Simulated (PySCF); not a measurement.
Cost against size for one kind of job: PySCF, GIAO PBE0/pcSseg-1 NMR shielding, non-relativistic, gas phase; work: shieldings, charges and field gradients. Hardware: one thread of an Arm Neoverse V1 (shared host). The host was shared with other jobs, so the times are rough.

```csv
species (SMILES),atoms,electrons,basis functions,SCF cycles,wall time
C#[C][Be][C]#C,7,30,90,12,3.8 s
Cl[c-]1cccc1,10,52,129,14,9.7 s
C=C[CH2][AlH][CH2][SiH3],17,62,171,12,20 s
BP[SiH2]C(F)=C(F)F,13,78,175,14,24 s
FP(F)P(P(F)F)P(F)F,10,114,198,13,33 s
C=C(C)C(C)(C)CC,24,64,216,14,42 s
C[C@H]1CC[C@H](C)CC1,24,64,216,12,?
C=CC[C@@H](C)C(C)C,24,64,216,14,39 s
C[C@@H]1CCC[C@@H](C)C1,24,64,216,13,51 s
CC(C)(C)NCC(F)(F)F,22,82,230,12,50 s
```

Task: Estimate the withheld figures.

Result: `C[C@H]1CC[C@H](C)CC1`: 44 s.

Task: With all rows, how does the wall time grow with the number of basis functions N?

Result: A straight line through log(time) against log(N) has slope 2.8 between N = 90 and 230, and the rows scatter about it by a factor of about 1.1 (standard error of the fit). This is a fit to these rows, whose iteration counts differ, not the method's formal scaling.
